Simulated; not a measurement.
Reactions of CH10BNSi2, SMILES `CBN([SiH3])[SiH3]`.

Computed with an electronic-structure code on PBE0-D4/def2-TZVP structures; ΔE is electronic, products minus reactants. CCSD(T)/CBS is the MP2 limit (def2-TZVPP, def2-QZVPP) plus CCSD(T) − MP2 in def2-TZVPP, frozen cores. This one scheme is used for every species. DFT in def2-TZVPP. For Se outer-core shells are correlated without core-valence functions, which leaves a few kJ/mol of doubt a bond. Scalar relativity is left out up to krypton. Each species was taken in one conformer, which may not be the lowest.

```json
{"reaction": "`CBN([SiH3])[SiH3]` + CH₃OH → `CBOC` + `[SiH3]N[SiH3]`", "ωB97M-V (kcal/mol)": "-8.6"}
{"reaction": "`CBN([SiH3])[SiH3]` + `N[SiH](O)F` → `CBO[SiH](N)F` + `[SiH3]N[SiH3]`", "ωB97M-V (kcal/mol)": "-5.2"}
{"reaction": "`CBN([SiH3])[SiH3]` + `OCO` → `CBOCO` + `[SiH3]N[SiH3]`", "ωB97M-V (kcal/mol)": "-6.1"}
{"reaction": "`CBN([SiH3])[SiH3]` + `OC=[Se]` → `CBOC=[Se]` + `[SiH3]N[SiH3]`", "ωB97M-V (kcal/mol)": "-1.5"}
{"reaction": "`CBN([SiH3])[SiH3]` + `OC(O)F` → `OC(O)(F)[SiH3]` + `CBN[SiH3]`", "ωB97M-V (kcal/mol)": "16.1"}
```

Task: Give the CCSD(T)/CBS values in the same order. (Estimate.)

Result: Computed: -7.9, -4.6, -5.5, -1.9, 17.3 kcal/mol.

Largest T1 diagnostic: 0.017, for `CBOC=[Se]`.

Wall times of runs on species here: PBE0-D4/def2-TZVP vibrational analysis (9 runs), 29 s to 3.5 min each. They ran on 2 to 4 threads of various AMD EPYC and Arm Neoverse processors (where recorded), plus one NVIDIA H100 GPU for one of the runs. Some shared hosts and GPUs; development build.
